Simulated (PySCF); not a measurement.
An unknown is described by computed data only.

Formula: CH8BPSi.

| Property | Result |
| --- | --- |
| UV, first state | lowest singlet excitation: 4.94 eV (251 nm, f = 0.072) [TDDFT CAM-B3LYP/def2-SVPD] |
| Triplet | lowest triplet excitation (Tamm–Dancoff): 3.89 eV [TDA CAM-B3LYP/def2-SVPD] |
| NMR, other nuclei | isotropic shieldings of nuclei other than C and H, by class: 12 (1 B), 435 (1 Si), 491 (1 P) ppm [GIAO KT2/pcSseg-2] |
| Polarisability | 86.0 au [CAM-B3LYP/def2-SVPD] |
| Rotational structure | rotational constants A, B, C: 9.835, 1.907, 1.720 GHz [PBE0-D3(BJ)/def2-SVP] |
| Dipole | 0.91 D [CAM-B3LYP/def2-SVPD] |
| 13C NMR | chemical shifts (computed TMS as zero) by class: 17.9 (1 C) ppm [GIAO KT2/pcSseg-2] |

Gas-phase values; electronic properties from PySCF, density fitting. Levels stand in brackets. Geometry: PBE0-D3(BJ)/def2-SVP, one conformer, isolated molecule. Each NMR value is the plain mean over a class of atoms that symmetry, rotation or inversion makes alike.

**Question.** Propose a structure and show how it fits.

**Answer.** Numbering: `[CH3:1][BH:2][PH:3][SiH3:4]`. The one carbon: sp3 carbon bound to boron [C1] (17.9 ppm). The other shieldings belong to: 12 ppm, three-coordinate boron [B2]; 435 ppm, SiH3 silicon [Si4]; 491 ppm, three-coordinate phosphorus [P3]. The optimised geometry has point group C1 and is an asymmetric top. Structure: `[SiH3]PBC`. Computed isomers that give other values at the same levels: `BP[SiH2]C` (rotational constant A: 10.799 GHz; this holds for the one conformer computed); `[SiH3]CBP` (static isotropic polarisability: 84.0 au). The assignments are read from this structure; whether some other isomer fits the data as well wasn't checked.

Conformer computed: `[CH3:1][BH:2][PH:3][SiH3:4]`: C1–B2–P3–Si4 -137°.

Wall time of the runs with 12 atoms in the input: KT2/pcSseg-2 NMR shielding, 42 s; TDDFT CAM-B3LYP/def2-SVPD (2 runs), 43 to 52 s each; PBE0-D3(BJ)/def2-SVP geometry optimisation (2 runs), 42 to 56 s each. They ran on one thread (processor not recorded). This isn't a like-for-like benchmark.
